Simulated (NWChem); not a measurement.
System: InPH6O2; SMILES of its parts P.[OH][InH][OH]

Here is an NWChem input.

```
start job
memory heap 200 mb stack 900 mb global 1100 mb
geometry units angstroms noautoz
  In     0.081257    -0.637659    -0.300557
  H      0.241947    -0.934123    -1.979145
  O      1.597893     0.047296     0.854546
  H      1.482310    -0.246833     1.765763
  O     -1.315562    -1.398485     0.932895
  H     -1.976575    -1.922343     0.468162
  P     -0.319790     2.161892     0.039429
  H      0.900142     2.836663    -0.212938
  H     -0.389676     2.397797     1.434649
  H     -1.205479     3.199870    -0.373560
end
basis spherical
  * library def2-svp
end
ecp
  In library def2-ecp
end
dft
  xc pbe0
  iterations 200
  convergence diis 3
end
task dft gradient
```

Output (shortened):

```
             Northwest Computational Chemistry Package (NWChem) 7.3.0
             --------------------------------------------------------

 C1  symmetry detected

                             Geometry "geometry" -> ""
                             -------------------------

 Output coordinates in angstroms (scale by  1.889725989 to convert to a.u.)

  No.       Tag          Charge          X              Y              Z
 ---- ---------------- ---------- -------------- -------------- --------------
    1 In                  49.0000     0.09304842    -0.59469292    -0.29697062
    2 H                    1.0000     0.27009932    -0.93729023    -1.96509829
    3 O                    8.0000     1.58468961     0.16619260     0.84306045
    4 H                    1.0000     1.47264178    -0.10329069     1.76230566
    5 O                    8.0000    -1.28862161    -1.35584102     0.95323131
    6 H                    1.0000    -1.93279042    -1.91143383     0.50189406
    7 P                   15.0000    -0.38585406     2.20182227    -0.04384967
    8 H                    1.0000     0.81646810     2.90182172    -0.31154591
    9 H                    1.0000    -0.46907690     2.47782616     1.34325879
   10 H                    1.0000    -1.29744781     3.20217326    -0.49184293

 Effective nuclear repulsion energy (a.u.)     492.5577675261

                                 NWChem DFT Module
                                 -----------------

 Summary of "ao basis" -> "ao basis" (spherical)
 ------------------------------------------------------------------------------
       Tag                 Description            Shells   Functions and Types
 ---------------- ------------------------------  ------  ---------------------
 In                         def2-svp                10       26   4s4p2d
 H                          def2-svp                 3        5   2s1p
 O                          def2-svp                 6       14   3s2p1d
 P                          def2-svp                 8       18   4s3p1d

            General Information
            -------------------
          SCF calculation type: DFT
          Wavefunction type:  closed shell.
          No. of atoms     :    10
          No. of electrons :    58
           Alpha electrons :    29
            Beta electrons :    29
          Charge           :     0
          Spin multiplicity:     1
          Use of symmetry is: off; symmetry adaption is: off
          Maximum number of iterations: 200
          AO basis - number of functions:   102
                     number of shells:    48
          Convergence on energy requested:  1.00D-06
          Convergence on density requested:  1.00D-05
          Convergence on gradient requested:  5.00D-04

              XC Information
              --------------
                         PBE0 Method XC Functional
                     Hartree-Fock (Exact) Exchange  0.250
          PerdewBurkeErnzerhof Exchange Functional  0.750
            Perdew 1991 LDA Correlation Functional  1.000 local
           PerdewBurkeErnz. Correlation Functional  1.000 non-local

             Grid Information
             ----------------
          Grid used for XC integration:  medium
          Radial quadrature: Mura-Knowles
          Angular quadrature: Lebedev.
          Tag              B.-S. Rad. Rad. Pts. Rad. Cut. Ang. Pts.
          ---              ---------- --------- --------- ---------
          In                  1.55      123          11.0       590
          H                   0.35       45          13.0       434
          O                   0.60       49          12.0       434
          P                   1.00       88          11.0       590
          Grid pruning is: on
          Number of quadrature shells:   579
          Spatial weights used:  Erf1

      Superposition of Atomic Density Guess
      -------------------------------------

 Sum of atomic energies:        -710.96594401

      Non-variational initial energy
      ------------------------------

 Total energy =    -682.716506
 1-e energy   =   -1542.748746
 2-e energy   =     595.255456
 HOMO         =      -0.318136
 LUMO         =      -0.024160

   convergence    iter        energy       DeltaE   RMS-Dens  Diis-err
 ---------------- ----- ----------------- --------- --------- ---------
 d= 0,ls=0.0,diis     1   -684.8454273225 -9.50D+02  2.47D-02  1.34D+00
 d= 0,ls=0.0,diis     2   -684.3644463322  4.81D-01  1.71D-02  5.84D+00
 d= 0,ls=0.0,diis     3   -685.0144105919 -6.50D-01  1.39D-03  1.70D-02
  Resetting Diis
 d= 0,ls=0.0,diis     4   -685.0162942156 -1.88D-03  4.17D-04  1.52D-03
 d= 0,ls=0.0,diis     5   -685.0164929572 -1.99D-04  1.60D-04  8.75D-05
 d= 0,ls=0.0,diis     6   -685.0164938419 -8.85D-07  7.57D-05  8.66D-05
 d= 0,ls=0.0,diis     7   -685.0165025517 -8.71D-06  1.90D-05  9.31D-06
 d= 0,ls=0.0,diis     8   -685.0165035060 -9.54D-07  2.98D-06  6.23D-08

         Total DFT energy =     -685.016503505991
      One electron energy =    -1546.806668509620
           Coulomb energy =      656.123370059849
    Exchange-Corr. energy =      -59.109988914002
 Nuclear repulsion energy =      264.776783857782

 Numeric. integr. density =       58.000021002089

                       DFT Final Molecular Orbital Analysis
                       ------------------------------------

 Vector   27  Occ=2.000000D+00  E=-2.918385D-01
              MO Center= -5.9D-01, -1.0D+00,  5.9D-01, r^2= 3.2D+00
   Bfn.  Coefficient  Atom+Function         Bfn.  Coefficient  Atom+Function
  ----- ------------  ---------------      ----- ------------  ---------------
    56      0.472819   5 O  pz               59      0.349682   5 O  pz
    36     -0.218092   3 O  py               11      0.190280   1 In px
    28      0.163640   2 H  s                39     -0.164327   3 O  py
    55     -0.142830   5 O  py               27      0.137978   2 H  s
    54     -0.109667   5 O  px               58     -0.106801   5 O  py

 Vector   28  Occ=2.000000D+00  E=-2.759091D-01
              MO Center= -9.0D-01, -9.9D-01,  8.4D-01, r^2= 2.4D+00
   Bfn.  Coefficient  Atom+Function         Bfn.  Coefficient  Atom+Function
  ----- ------------  ---------------      ----- ------------  ---------------
    55      0.437047   5 O  py               54     -0.355308   5 O  px
    58      0.341572   5 O  py               57     -0.277082   5 O  px
    36     -0.191751   3 O  py               39     -0.154171   3 O  py
    81      0.144532   7 P  py               73     -0.130642   7 P  s
    21     -0.101895   1 In d  2             78      0.082864   7 P  py

 Vector   29  Occ=2.000000D+00  E=-2.672386D-01
              MO Center=  1.1D+00,  3.9D-01,  5.3D-01, r^2= 2.9D+00
   Bfn.  Coefficient  Atom+Function         Bfn.  Coefficient  Atom+Function
  ----- ------------  ---------------      ----- ------------  ---------------
    36     -0.386491   3 O  py               35      0.376178   3 O  px
    39     -0.310851   3 O  py               38      0.300411   3 O  px
    72      0.179166   7 P  s                73      0.173382   7 P  s
    81     -0.170779   7 P  py               78     -0.147212   7 P  py
    99     -0.126032  10 H  s                28     -0.118677   2 H  s

 Vector   30  Occ=0.000000D+00  E=-7.329739D-03
              MO Center= -8.0D-02, -3.0D-01, -9.6D-02, r^2= 6.2D+00
   Bfn.  Coefficient  Atom+Function         Bfn.  Coefficient  Atom+Function
  ----- ------------  ---------------      ----- ------------  ---------------
     4      0.724367   1 In s                 3      0.453137   1 In s
    73     -0.440978   7 P  s                28     -0.438732   2 H  s
    99      0.416133  10 H  s                53     -0.376346   5 O  s
     1     -0.289529   1 In s                89      0.284066   8 H  s
    82      0.267287   7 P  pz               34     -0.265668   3 O  s

 Vector   31  Occ=0.000000D+00  E= 5.965711D-03
              MO Center= -4.0D-02, -9.4D-02, -3.1D-01, r^2= 7.0D+00
   Bfn.  Coefficient  Atom+Function         Bfn.  Coefficient  Atom+Function
  ----- ------------  ---------------      ----- ------------  ---------------
    73      0.951176   7 P  s                15     -0.614017   1 In py
    14      0.451558   1 In px               94     -0.433703   9 H  s
    89     -0.378107   8 H  s                12     -0.329290   1 In py
    72      0.290069   7 P  s                 4     -0.254673   1 In s
    99     -0.237845  10 H  s                11      0.212577   1 In px

[...]

                         DFT ENERGY GRADIENTS

    atom               coordinates                        gradient
                 x          y          z           x          y          z
   1 In      0.175836  -1.123807  -0.561193   -0.000030  -0.000007   0.000037
   2 H       0.510414  -1.771222  -3.713497    0.000003   0.000007  -0.000005
   3 O       2.994629   0.314058   1.593153   -0.000016  -0.000016   0.000026
   4 H       2.782889  -0.195191   3.330275    0.000007   0.000016  -0.000036
   5 O      -2.435142  -2.562168   1.801346    0.000000   0.000040  -0.000037
   6 H      -3.652444  -3.612086   0.948442    0.000022  -0.000013   0.000007
   7 P      -0.729158   4.160841  -0.082864    0.000031  -0.000017   0.000028
   8 H       1.542901   5.483648  -0.588736   -0.000002  -0.000013   0.000001
   9 H      -0.886427   4.682412   2.538391    0.000007  -0.000004  -0.000006
  10 H      -2.451821   6.051230  -0.929448   -0.000023   0.000008  -0.000015
```

Level: PBE0/def2-SVP with def2 effective core potentials on In. The geometry was optimised at PBE0/def2-SVP. No frequency run checked for a minimum. def2 effective core potentials on In; no spin-orbit coupling.
